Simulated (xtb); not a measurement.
The xtb input:
```
$ xtb mol.xyz --gfn 2 --opt vtight --json

# file mol.xyz
6

C     -0.20765627     0.42728651    -0.03196872
S     -0.18473093    -1.31434662    -0.02766722
H      1.12080684    -1.50770332    -0.02088064
H     -1.17623327     0.72993797    -0.01869152
H      0.27866925     0.91643161     0.88913548
H      0.27053453     0.89410094    -0.84174684
```

Problem. Predict the total energy at the end of the optimisation from GFN2-xTB (xtb).

Solution. -201.6860 eV

Problem. Estimate the HOMO-LUMO gap that GFN2-xTB returns for this input.

Solution. 4.57 eV

Problem. Give the dipole moment at the level GFN2-xTB.

Solution. 2.34 D
